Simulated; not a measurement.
Reactions of `C=C(F)[SiH2]O`.

Program: an electronic-structure code. Geometries: PBE0-D4/def2-TZVP. ΔE: electronic, gas phase. CBS: MP2 limit from def2 TZ/QZ plus the TZ coupled-cluster correction, frozen cores. This one scheme is used for every species. Double bonds are as drawn, so ΔE can hold a change between cis and trans. Functionals use def2-TZVPP. For Se outer-core shells are correlated without core-valence functions, which leaves a few kJ/mol of doubt a bond. Scalar relativity is left out up to krypton. One conformer a species, not always the lowest.

```json
{"reaction": "`C=C(F)[SiH2]O` + `F/C=C/F` → `C=C(F)/C(F)=C/F` + `O[SiH3]`", "CCSD(T)/CBS(def2) (kcal/mol)": "?"}
{"reaction": "`C=C(F)[SiH2]O` → `FC1CO[SiH2]1`", "CCSD(T)/CBS(def2) (kcal/mol)": "17.4"}
{"reaction": "`C=C(F)[SiH2]O` + `[AlH3]` → `C=C(F)[SiH2][AlH2]` + H₂O", "CCSD(T)/CBS(def2) (kcal/mol)": "19.5"}
{"reaction": "`C=C(F)[SiH2]O` + HCl → `C=C(F)[SiH2]Cl` + H₂O", "CCSD(T)/CBS(def2) (kcal/mol)": "-1.6"}
{"reaction": "`C=C(F)[SiH2]O` + `CN[SiH2][AlH2]` → `O[SiH2]N[SiH2][AlH2]` + `C=C(C)F`", "CCSD(T)/CBS(def2) (kcal/mol)": "-35.7"}
{"reaction": "`C=C(F)[SiH2]O` → `C[C@H]1O[Si@H]1F`", "CCSD(T)/CBS(def2) (kcal/mol)": "-24.2"}
{"reaction": "`C=C(F)[SiH2]O` → `C=C(O)F` + `[SiH2]`", "CCSD(T)/CBS(def2) (kcal/mol)": "?"}
{"reaction": "`C=C(F)[SiH2]O` + `C[SiH](O)Cl` → `O[SiH2]C[SiH](O)Cl` + `C=CF`", "CCSD(T)/CBS(def2) (kcal/mol)": "-6.6"}
{"reaction": "`C=C(F)[SiH2]O` + H₂Se → `C=C(F)[SeH]` + `O[SiH3]`", "CCSD(T)/CBS(def2) (kcal/mol)": "11.0"}
{"reaction": "`C=C(F)[SiH2]O` → `C=CO[SiH2]F`", "CCSD(T)/CBS(def2) (kcal/mol)": "?"}
```

(1) Fill in the missing values. (Best estimate.)

Largest T1 diagnostic: 0.014, for `[SiH2]`.

Answers

(1) The program gave: `C=C(F)[SiH2]O` + `F/C=C/F` → `C=C(F)/C(F)=C/F` + `O[SiH3]`: +0.9 kcal/mol; `C=C(F)[SiH2]O` → `C=C(O)F` + `[SiH2]`: +87.6 kcal/mol; `C=C(F)[SiH2]O` → `C=CO[SiH2]F`: -38.8 kcal/mol.

Wall times of runs on species here (2 to 13 atoms): PBE0-D4/def2-TZVPP single point (22 runs), 0.2 to 8 s each on 2 to 4 threads, plus one NVIDIA H100 GPU for one of the runs; CCSD(T)/def2-TZVPP single point (22 runs), 0.25 s to 5.9 min each on 2 to 4 threads, plus one NVIDIA H100 GPU for one of the runs. They ran on various AMD EPYC, Arm Neoverse and Intel Xeon processors (where recorded). Some hosts and some GPUs were shared, so the times are rough. The program was a development build.
